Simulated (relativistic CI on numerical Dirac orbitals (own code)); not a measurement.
Calculated at this level of theory: Dirac-Coulomb-Breit CI, KLI orbitals optimised for each configuration, model QED, unscaled Slater integrals (own radial code, finite nucleus).

CI space (outside the closed core [Kr] 4d10): 4f¹⁴5s²5p⁴, 4f¹⁴5s5p⁵, 4f¹⁴5s²5p³5d, 4f¹⁴5p⁶, 4f¹⁴5s5p⁴5d, 4f¹⁴5s²5p³5f, 4f¹⁴5s²5p³5g, 4f¹⁴5s5p⁴5f, 4f¹³5s²5p⁵, 4f¹⁴5p⁵5d, 4f¹⁴5s²5p³6s, 4f¹⁴5s5p³5d², 4f¹⁴5s5p⁴5g, 4f¹⁴5s²5p²5d5f, 4f¹⁴5s²5p³6p, 4f¹⁴5p⁵5f, 4f¹³5s²5p⁴5d, 4f¹⁴5p⁵6s, 4f¹⁴5s5p³5d6s, 4f¹⁴5s5p⁴6s, 4f¹⁴5s²5p³6d, 4f¹⁴5s²5p²5f6s, 4f¹⁴5s²5p²5d², 4f¹⁴5s²5p5d³, 4f¹⁴5s5p²5d³, 4f¹⁴5s²5p5d²5f, 4f¹⁴5s²5p5d²5g, 4f¹⁴5s5p²5d²5f, 4f¹⁴5p⁴5d², 4f¹⁴5p³5d³, 4f¹⁴5p³5d²5f, 4f¹⁴5p³5d²5g, 4f¹⁴5s²5p²6s², 4f¹⁴5s²5p5d6s², 4f¹⁴5s5p²5d6s², 4f¹⁴5s²5p5f6s², 4f¹⁴5s²5p5g6s², 4f¹⁴5s5p²5f6s². Double excitations out of closed p, d and f shells are left out; levels of such configurations are missing from the list, as are those of other unlisted configurations, and high levels can miss mixing partners. These lack a partner that the ground configuration has and come out too high: 4f¹³5s²5p⁴5d, 4f¹⁴5s²5p³6s, 4f¹⁴5s5p⁴5g, 4f¹⁴5s²5p³6p, 4f¹⁴5s5p⁴6s.

At this charge energies of transitions that change n are usually good to better than 1 %, and those within a shell (Δn = 0) to a few per cent.

Outline of the computed level scheme of Cm XXXI. Lowest level of each configuration: 4f¹⁴5s²5p⁴ ³P2 at 0.000 eV; 4f¹⁴5s²5p³5d ³D°2 at 114.321 eV; 4f¹⁴5s5p⁵ ³P°2 at 167.173 eV; 4f¹⁴5s²5p²5d² ³F2 at 231.976 eV.

Some strong electric-dipole decays among the lowest 45 levels: 4f¹⁴5s²5p³5d ³S°1 → 4f¹⁴5s²5p⁴ ³P2 (2.3e+12 s⁻¹); 4f¹⁴5s²5p³5d ³P°2 → 4f¹⁴5s²5p⁴ ³P2 (2.1e+12 s⁻¹); 4f¹⁴5s²5p³5d ³D°3 → 4f¹⁴5s²5p⁴ ³P2 (1.7e+12 s⁻¹); 4f¹⁴5s²5p³5d ³D°1 → 4f¹⁴5s²5p⁴ ¹S0 (1.3e+12 s⁻¹); 4f¹⁴5s5p⁵ ³P°1 → 4f¹⁴5s²5p⁴ ¹D2 (1.2e+12 s⁻¹); 4f¹⁴5s5p⁵ ³P°0 → 4f¹⁴5s²5p⁴ ³P1 (8.2e+11 s⁻¹); 4f¹⁴5s²5p³5d ³D°1 → 4f¹⁴5s²5p⁴ ¹S0 (8.0e+11 s⁻¹); 4f¹⁴5s²5p³5d ¹F°3 → 4f¹⁴5s²5p⁴ ¹D2 (7.9e+11 s⁻¹).

LS names give the leading component of a level, which can be under half, so a name can repeat, a term be missing and a line seem to break the LS rules.

Timing: the run behind this took 30 s of wall time on one thread of Arm Neoverse N1. The host was shared, so the time is rough.
